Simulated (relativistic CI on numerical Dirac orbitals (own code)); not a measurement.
What each ingredient does to the levels of Md⁶⁰⁺

Base calculation: Dirac-Coulomb-Breit CI, separate exchange-only KLI orbitals for each configuration, model QED (radiative potential, 1s self-energy scaled to tabulated hydrogen-like ionisation energies), unscaled Slater integrals.

Configurations in the expansion (outside the closed core [Ar] 3d10): 4s²4p⁶4d⁵, 4s²4p⁶4d⁴4f, 4s²4p⁵4d⁶, 4s4p⁶4d⁵4f, 4p⁶4d⁷, 4p⁵4d⁸, 4s²4p⁶4d³5s², 4s²4p⁶4d²4f5s², 4s4p⁶4d³4f5s². Double excitations out of closed p, d and f shells are left out; levels of such configurations are missing from the list, as are those of other unlisted configurations, and high levels can miss mixing partners.

Variants: (1) only the first configuration. Shifts of the energy above 4s²4p⁶4d⁵ ²D5/2, in cm⁻¹, for the lowest level and the first level of each name with at least 55 % of one term (blank where a level changes its place among those of its configuration and J or its character, or is not in the variant):

| Level | Base | Δ(1) |
| --- | --- | --- |
| 4s²4p⁶4d⁵ ²D5/2 | 0 | 0 |
| 4s²4p⁶4d⁵ ²D3/2 | 913651 | +518 |
| 4s²4p⁶4d⁵ ⁴G9/2 | 1467668 | -576 |
| 4s²4p⁶4d⁵ ²I13/2 | 1488145 | -580 |
| 4s²4p⁶4d⁵ ⁴D1/2 | 1491322 | -571 |
| 4s²4p⁶4d⁵ ²G7/2 | 1547298 | -579 |
| 4s²4p⁶4d⁵ ⁴F5/2 | 1554208 | +58 |
| 4s²4p⁶4d⁵ ²P3/2 | 1710729 | +126 |

At this charge energies of transitions that change n are usually good to better than 1 %, and those within a shell (Δn = 0) to a few per cent.

Ionisation energy from the two ground configurations alone: base 3926.41 eV. The NIST ASD value (theoretical) is 3926 eV.

LS names give the leading component of a level, which can be under half, so a name can repeat, a term be missing and a line seem to break the LS rules.

Cost: of two timed runs behind this, the shorter took 0.096 s of wall time and the longer 1.8 s, on one thread of Arm Neoverse N1. The hosts were shared, so the times are rough.
